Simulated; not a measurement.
Reactions of H₆O₅Si₂, SMILES `O[SiH2]O[Si](O)(O)O`.

Gas-phase electronic energies from the program, PBE0-D4/def2-TZVP geometries. CBS: MP2 limit from def2 TZ/QZ plus the TZ coupled-cluster correction, frozen cores. This one scheme is used for every species, atoms too. Functionals use def2-TZVPP. B3LYP here is the variant with VWN-RPA as its local correlation; programs differ in this. No spin–orbit coupling; open shells (•) take unrestricted orbitals. Spin–orbit coupling would lower the free atoms: a little for O, Si. Elements past krypton have def2 core potentials. Bonds to Sn are less sure, by a few kJ/mol each and by 10 to 20 or more in all where they break to atoms, as the def2 sets lack core-valence functions. Each species was taken in one conformer, which may not be the lowest.

```tsv
reaction	B3LYP-D4 (kJ/mol)	B2PLYP (kJ/mol)	ωB97X-V (kJ/mol)	HF/CBS(def2) (kJ/mol)	CCSD(T)/CBS(def2) (kJ/mol)
`O[SiH2]O[Si](O)(O)O` + ethanol → `CCO[Si](O)(O)O` + `O[SiH2]O`	20	19	19	23	20
`O[SiH2]O[Si](O)(O)O` + `N[SiH2][SiH3]` → `O[SiH2]N[SiH2][SiH3]` + orthosilicic acid	57	58	55	69	53
`O[SiH2]O[Si](O)(O)O` + `OBF` → `O[SiH2]OBF` + orthosilicic acid	28	24	27	21	27
`O[SiH2]O[Si](O)(O)O` → orthosilicic acid + `O[SiH]`	313	311	325	325	319
`O[SiH2]O[Si](O)(O)O` + `CCS` → `CCS[Si](O)(O)O` + `O[SiH2]O`	76	79	75	104	76
`O[SiH2]O[Si](O)(O)O` → `[O][Si](O)(O)O`• + `O[SiH2]`•	577	587	597	471	615
`O[SiH2]O[Si](O)(O)O` + `CO[SiH](C)O` → `CO[SiH](C)O[Si](O)(O)O` + `O[SiH2]O`	0	1	1	-2	1
`O[SiH2]O[Si](O)(O)O` → 6 H• + 5 O• + 2 Si•	5305	5281	5353	3812	5391
`O[SiH2]O[Si](O)(O)O` + `[NH2][SnH3]` → `[NH2][SnH2][SiH2]O` + orthosilicic acid	103	107	107	147	102
`O[SiH2]O[Si](O)(O)O` + `O[SiH]1C=C1` → `O[SiH2]O[SiH]1C=C1` + orthosilicic acid	10	8	11	5	10
```

Largest T1 diagnostic: 0.016, for `O[SiH]`.

Wall times of runs on species here (4 to 19 atoms): PBE0-D4/def2-TZVPP single point (20 runs), 0.3 to 13 s each on 2 to 6 threads, plus one NVIDIA H100 GPU for 6 of the runs; PBE0-D4/def2-TZVP vibrational analysis (11 runs), 6 s to 4.1 min each on 2 to 4 threads. They ran on various AMD EPYC, Arm Neoverse and Intel Xeon processors (where recorded). Some hosts and some GPUs were shared, so the times are rough. The program was a development build.
